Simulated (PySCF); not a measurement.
trans-Ti(THF)2F4, C8H16F4O2Ti (singlet state).
Structure used (PBE0-D3(BJ)/def2-SVP), in Å, numbered top down from 1:
```xyz
31
C8H16F4O2Ti angstrom
Ti    -0.2657   -0.0865   -0.0288
O     -0.0688   -0.6283    1.9983
C      0.9560   -0.1305    2.8798
C      0.5128   -0.5766    4.2596
C     -0.2012   -1.8897    3.9590
C     -0.9318   -1.5674    2.6706
H      1.0244    0.9554    2.7457
H      1.9158   -0.5756    2.5768
H      1.3594   -0.6832    4.9522
H     -0.1906    0.1527    4.6924
H      0.5305   -2.6968    3.7949
H     -0.8875   -2.2109    4.7551
H     -1.0915   -2.4214    2.0024
H     -1.9025   -1.0783    2.8430
O     -0.2971    0.4886   -2.0735
C      0.5947   -0.1127   -3.0372
C      0.3927    0.6923   -4.3081
C     -0.0005    2.0631   -3.7699
C     -0.8858    1.6942   -2.5984
H      0.3451   -1.1767   -3.1190
H      1.6187   -0.0281   -2.6425
H      1.2964    0.7060   -4.9335
H     -0.4274    0.2684   -4.9096
H      0.8880    2.6120   -3.4186
H     -0.5217    2.6926   -4.5050
H     -0.9248    2.4257   -1.7850
H     -1.9156    1.4611   -2.9169
F      1.3279    0.6501    0.3518
F     -1.8000   -0.9786    0.2172
F     -1.1085    1.4907    0.1257
F      0.4974   -1.5221   -0.7852
```

The closed-shell ground state was solved at several levels (PySCF, density fitting, gas phase, non-relativistic).

| level | basis functions | HOMO (eV) | LUMO (eV) | gap (eV) | dipole (D) |
| --- | --- | --- | --- | --- | --- |
| CAM-B3LYP/def2-SVPD | 460 | -9.81 | -0.53 | 9.28 | 0.99 |
| PBE/pcSseg-1 (pcSseg-2 on Ti) | 391 | -6.65 | -2.25 | 4.40 | 0.97 |
| B3LYP/pcSseg-1 (pcSseg-2 on Ti) | 391 | -8.05 | -1.69 | 6.36 | 1.00 |

Problem. What might PBE0/pcSseg-1 (pcSseg-2 on Ti) (391 basis functions) give for the same quantities?

Solution. HOMO -8.30 eV, LUMO -1.40 eV, gap 6.90 eV, dipole 1.00 D.

Problem. Over all these levels, which gives the widest orbital gap and which the narrowest?

Solution. CAM-B3LYP/def2-SVPD (range-separated hybrid) has the widest, 9.28 eV, and PBE/pcSseg-1 (pcSseg-2 on Ti) (GGA) the narrowest, 4.40 eV. Functional and basis both differ between the two, so the spread mixes both effects.

Problem. In the pcSseg-1 (pcSseg-2 on Ti) basis, how does the gap go with the fixed share of exact exchange?

Solution. PBE (0 %) 4.40 eV; B3LYP (20 %) 6.36 eV; PBE0 (25 %) 6.90 eV. Each rise in the share widens the gap here.

Problem. How far do the dipole and the HOMO energy spread over the levels?

Solution. The dipole runs from 0.97 to 1.00 D (mean 0.99 D) and the HOMO from -9.81 to -6.65 eV.

Wall-clock times with 31 atoms in the input: B3LYP/pcSseg-1 Ti:pcSseg-2 NMR shielding, 95 s; PBE/pcSseg-1 Ti:pcSseg-2 NMR shielding, 1.7 min; PBE0/pcSseg-1 Ti:pcSseg-2 NMR shielding, 2.1 min; TDDFT CAM-B3LYP/def2-SVPD, 4.8 min. They ran on 2 threads of Intel Xeon 6975P-C. This isn't a like-for-like benchmark. The hosts were shared with other jobs, which can slow a run.
